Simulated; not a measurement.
A nudged elastic band was laid between two geometries of C3H9Ga + ClH (15 atoms, charge 0, multiplicity 1).

All numbers below come from RHF/def2-SVP.

```json
{
 "movable images": "5",
 "climbing image": "yes",
 "spring": "5.0 eV/Å²",
 "optimiser": "quadratic models (default)",
 "start path": "through a guess of the saddle point",
 "force threshold": "0.05 eV/Å",
 "iteration limit": "60",
 "end points": "relaxed"
}
```

Initial state:

```xyz
15
Properties=species:S:1:pos:R:3
Ga 0.071 -0.274 -0.033
H 0.015 -0.582 1.527
C 1.853 -0.172 -0.921
H 2.249 -1.181 -1.072
H 1.807 0.313 -1.899
H 2.576 0.367 -0.304
C -1.661 -0.209 -1.033
H -2.133 -1.193 -0.913
H -2.324 0.485 -0.504
C -1.591 0.158 -2.519
H -2.579 0.157 -2.987
H -1.164 1.153 -2.669
H -0.968 -0.544 -3.080
Cl 0.028 2.815 0.958
H -0.058 2.377 2.152
```

Final state:

```xyz
15
Properties=species:S:1:pos:R:3
Ga 0.158 1.060 -0.653
H -0.095 -0.782 2.634
C 1.935 0.304 -1.070
H 1.867 -0.655 -1.588
H 2.488 0.997 -1.711
H 2.517 0.170 -0.156
C -1.649 0.589 -1.322
H -2.208 0.201 -0.463
H -2.151 1.524 -1.588
C -1.705 -0.405 -2.487
H -2.736 -0.621 -2.779
H -1.194 -0.021 -3.373
H -1.236 -1.359 -2.233
Cl 0.190 2.708 0.797
H -0.058 -0.039 2.695
```

(1) Which bonds break or form, and what moves?

(2) What energy profile does the band end with?

(3) What is the geometry of the highest image?

Answers

(1) Bonds broken: Ga1–H2, Cl14–H15. Bonds formed: Ga1–Cl14, H2–H15. C3H9Ga + ClH becomes C3H8ClGa + H2.

(2) The run converged. The highest image is number 2 of 0 to 6, 0.73 eV above the first end and 1.86 eV above the last; the last end lies 1.13 eV below the first. Neighbouring images differ by up to 1.4 eV, so the band resolves the path poorly. A vibrational analysis at the climbing image gives one clearly imaginary mode, 1403i cm⁻¹, and a faint second one (29i cm⁻¹) that may be numerical noise or a soft torsion: probably a first-order saddle point. The orbitals stay closed-shell, which can raise the energy where a bond breaks towards radicals; this wasn't checked here.

```csv
image,path coordinate (Å),energy (eV),Ga1–H2 (Å),Cl14–H15 (Å),Ga1–Cl14 (Å)
0,0.00,0.00,1.59,1.27,3.24
1,1.77,0.02,1.59,1.27,3.26
2,3.55,0.73,1.73,1.52,2.64
3,4.36,-0.69,2.20,2.27,2.27
4,5.18,-1.08,2.80,2.93,2.20
5,6.00,-1.12,3.31,3.37,2.20
6,6.82,-1.13,3.78,3.35,2.20
```

(3) 
```xyz
15
Properties=species:S:1:pos:R:3:forces:R:3
Ga 0.098 0.288 -0.202 0.01 0.00 -0.01
H 0.040 -0.285 1.430 0.00 0.00 0.00
C 1.950 0.274 -0.887 -0.02 0.00 0.01
H 2.227 -0.731 -1.215 0.00 0.00 0.00
H 2.054 0.945 -1.743 0.00 0.00 0.00
H 2.653 0.588 -0.115 0.00 0.00 0.00
C -1.687 0.209 -1.070 0.00 0.00 0.00
H -2.331 -0.433 -0.463 0.00 0.00 0.00
H -2.121 1.211 -1.001 0.00 0.00 0.00
C -1.685 -0.267 -2.527 0.00 0.00 -0.01
H -2.694 -0.271 -2.946 0.00 0.00 0.00
H -1.074 0.377 -3.165 0.00 0.00 0.00
H -1.294 -1.283 -2.625 0.00 0.00 0.00
Cl -0.022 2.278 1.525 0.00 0.01 0.00
H 0.007 0.771 1.706 0.00 0.00 0.00
```

Run time: 3.1 min on 4 threads of Arm Neoverse V2 (shared host), peak memory 0.43 GiB.
